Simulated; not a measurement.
Reactions of `[F][Al]([F])[SiH3]`.

Program: an electronic-structure code. Geometries: PBE0-D4/def2-TZVP. ΔE: electronic, gas phase. CCSD(T)/CBS is the MP2 limit (def2-TZVPP, def2-QZVPP) plus CCSD(T) − MP2 in def2-TZVPP, frozen cores. This one scheme is used for every species, atoms too. No spin–orbit coupling; open shells (•) take unrestricted orbitals. Spin–orbit coupling would lower the free atoms: a little for Al, F, Si. Bonds to Ga are less sure, by a few kJ/mol each and by 10 to 20 or more in all where they break to atoms, as the def2 sets lack core-valence functions. Scalar relativity is left out up to krypton. One conformer a species, not always the lowest.

```
                                                                                reaction  CCSD/CBS(def2) (kcal/mol)  CCSD(T)/CBS(def2) (kcal/mol)
`[F][Al]([F])[SiH3]` + `O[Si]1(S)C[SiH2]1` → `[OH][Al]([F])[SiH3]` + `F[Si]1(S)C[SiH2]1`                        2.6                           2.8
                                `[F][Al]([F])[SiH3]` + HCl → `[F][Al]([SiH3])[Cl]` + H–F                        5.2                           5.0
                                `[F][Al]([F])[SiH3]` + H₂O → `[OH][Al]([F])[SiH3]` + H–F                       11.3                          11.0
                               `[F][Al]([F])[SiH3]` + NH₃ → `[NH2][Al]([F])[SiH3]` + H–F                       22.0                          21.6
                                          `[F][Al]([F])[SiH3]` → Al• + 2 F• + 3 H• + Si•                      567.8                         574.4
                                                `[F][Al]([F])[SiH3]` → `F[SiH](F)[AlH2]`                       30.2                          30.7
                         `[F][Al]([F])[SiH3]` + ethylene → `C=[CH][Al]([F])[SiH3]` + H–F                       43.4                          42.6
 `[F][Al]([F])[SiH3]` + `C[O][Ga]([OH])[SH]` → `C[O][Ga]([SH])[O][SiH3]` + `[F][AlH][F]`                      -22.1                         -21.5
                              `[F][Al]([F])[SiH3]` + CH₃SH → `C[S][Al]([F])[SiH3]` + H–F                       19.5                          18.3
                       `[F][Al]([F])[SiH3]` + `C[SiH3]` → `C[SiH2][Al]([F])[SiH3]` + H–F                       46.7                          45.7
```

Largest T1 diagnostic: 0.018, for Al•.

Wall times of runs on species here (2 to 13 atoms): PBE0-D4/def2-TZVPP single point (20 runs), 0.15 to 7.5 s each on 2 to 4 threads, plus one NVIDIA H100 GPU for one of the runs; CCSD(T)/def2-TZVPP single point (20 runs), 0.25 s to 4.3 min each on 2 to 4 threads, plus one NVIDIA H100 GPU for 2 of the runs; PBE0-D4/def2-TZVP relaxation (20 runs), 0.65 s to 4.6 min each on 2 to 4 threads, plus one NVIDIA H100 GPU for 2 of the runs; MP2/def2-QZVPP single point (12 runs), 8 to 46 s each on 2 to 4 threads, plus one NVIDIA H100 GPU for 2 of the runs. They ran on various AMD EPYC, Arm Neoverse and Intel Xeon processors (where recorded). Some hosts and some GPUs were shared, and the program was a development build.
